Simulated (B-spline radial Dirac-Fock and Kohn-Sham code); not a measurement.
## Auger decay of the 1s hole in Lr⁶⁺

System: Lr⁶⁺, [Rn] 5f11.

Input of the calculation (task.json; shells as n, l, electrons):

```json
{"items": [{
  "Z": 103,
  "q": 6,
  "cfg": [[1, 0, 2], [2, 0, 2], [2, 1, 6], [3, 0, 2], [3, 1, 6], [3, 2, 10], [4, 0, 2], [4, 1, 6], [4, 2, 10], [4, 3, 14], [5, 0, 2], [5, 1, 6], [5, 2, 10], [5, 3, 11], [6, 0, 2], [6, 1, 6]],
  "A": 266,
  "rrms": 5.9465,
  "do": ["binding", "quiet", "decay"],
  "holes": ["K", "L1", "L2", "L3", "M1", "M2", "M3", "M4", "M5", "N1", "N2", "N3", "N4", "N5", "N6", "N7"]
}]}
```

Run with: `python xray_run.py task.json out`

Level of theory: a relativistic independent-particle model: LDA orbitals of the hole state, radiative multipoles to third order, Auger rates from the Coulomb interaction with a continuum orbital, Dirac-Fock energies; an atomic code on a B-spline grid. Kinetic energies are configuration averages from the vacuum level; the two-hole energies are estimated from single-hole states. The rates lack the Breit term, which in heavy atoms raises K-L1L1 and K-L1L2.

| transition | kinetic energy (eV) | width (meV) | share (%) |
| --- | --- | --- | --- |
| K-L1L1 | 92281.5 | 301 | 11.6 |
| K-L1L2 | 93269.8 | 528 | 20.3 |
| K-L1L3 | 100079.8 | 192 | 7.4 |
| K-L2L3 | 100992.2 | 398 | 15.3 |
| K-L3L3 | 107786.7 | 105 | 4.0 |
| K-L1M1 | 114678.7 | 126 | 4.8 |
| K-L1M2 | 115107.0 | 126 | 4.9 |
| K-L2M1 | 115651.4 | 88.3 | 3.4 |
| K-L2M3 | 117728.3 | 88.2 | 3.4 |
| K-L3M2 | 122842.7 | 71.3 | 2.7 |

The listed channels hold 78 % of the non-radiative rate. Summed by principal shells, of 2.60 eV in all: KLL 59.5 %, KLM 26.0 %, KLN 7.1 %, KMM 2.7 %, KLO 1.9 %, KMN 1.5 %.
